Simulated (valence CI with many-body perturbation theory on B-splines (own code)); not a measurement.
# Fl⁷⁵⁺: E2, M1 decay

Method: valence CI with perturbative core correlation (CI+MBPT): three valence electrons over a frozen Dirac-Fock core [Kr], radial functions for each j: 9 s, 9 p, 10 d, 8 f, 5 g, 3 h, 1 i, with the one-electron correlation potential Σ1 (screened to all orders), the two-electron term Σ2, the three-electron term Σ3, Breit, model QED; selected single and double excitations, second order for the rest (own B-spline code, finite nucleus).

No measured spectrum was set against this ion. As an estimate, large intervals hold to a few tenths of a per cent, small ones and those within an open d or f shell to about a per cent. The list stops below the first excitations out of the core. Only levels of the ground parity were solved; by the run's estimate the other parity begins above the list, which can be wrong where configurations are misplaced. The start configuration was taken from a lighter ion of the sequence.

Lines 1 to 9 of 9 in falling wavelength, among levels below 2082700 cm⁻¹, chosen from the decays that carry over 1 % of a level's rate. Wavelengths and rates use the calculated energies. Electric multipoles are in the length gauge, E1 and E2 with the static RPA response of the core. S is in atomic units (e²a₀⁴ for E2 and M2, e²a₀⁶ for E3), for M1 in squared Bohr magnetons. Weak lines are less certain than strong ones. Lines between different terms over intervals too small for the method are left out, as are lines whose strength nearly cancels. The highest levels of a list are the least certain.

Levels are named by their leading jj configuration (3d3/2^4 stands for four electrons in 3d with j = 3/2), which in mixed levels can hold well under half, so a name can repeat and another be missing. Letters in brackets count levels of one name in rising energy.

```csv
λ vac (nm),Upper,Lower,Type,A (s⁻¹),S (a.u.)
173.3,(4d3/2^2 4d5/2) J=9/2,(4d3/2^2 4d5/2) J=5/2 [a],E2,1.74e-04,2.43e-05
158.2,(4d3/2^2 4d5/2) J=7/2,(4d3/2^2 4d5/2) J=5/2 [a],M1,2.19e+03,2.57e+00
7.353,(4d3/2^2 4d5/2) J=5/2 [a],(4d3/2^3) J=3/2,M1,5.15e+07,4.56e+00
7.193,(4d3/2^2 4d5/2) J=3/2,(4d3/2^3) J=3/2,M1,3.97e+07,2.19e+00
7.027,(4d3/2^2 4d5/2) J=7/2,(4d3/2^3) J=3/2,E2,1.15e+05,1.41e-03
7.026,(4d3/2^2 4d5/2) J=1/2,(4d3/2^3) J=3/2,M1,1.45e+07,3.72e-01
7.026,(4d3/2^2 4d5/2) J=1/2,(4d3/2^3) J=3/2,E2,2.62e+05,8.02e-04
6.383,(4d3/2^2 4d5/2) J=5/2 [b],(4d3/2^3) J=3/2,M1,2.72e+06,1.57e-01
6.383,(4d3/2^2 4d5/2) J=5/2 [b],(4d3/2^3) J=3/2,E2,9.58e+04,5.44e-04
```

Time and hardware: the calculation behind this took 51 s of wall time on one thread of Arm Neoverse V1. The host was shared, so the time is rough.
